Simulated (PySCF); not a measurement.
AlCl, singlet, at a GFN2-xTB geometry (such geometries of metal compounds can be far from the true shape).

The PySCF input:
```python
from pyscf import gto, scf, dft

mol = gto.M(
    atom='''
Al   -0.000000   -0.000000   -1.154140
Cl    0.000000    0.000000    0.882577
''',
    basis='aug-cc-pvdz',
    charge=0,
    spin=0,
    verbose=4,
)

mf = dft.RKS(mol)
mf.xc = 'wb97x'
mf.kernel()
mf.analyze()
```

Q: What is the computed nuclear repulsion energy (WB97X/aug-cc-pVDZ run with PySCF)?

A: 57.4199 Eh

Q: What is the computed HOMO energy (WB97X/aug-cc-pVDZ)?

A: -9.00 eV

Q: What is the computed HOMO-LUMO gap (WB97X/aug-cc-pVDZ)?

A: 9.23 eV
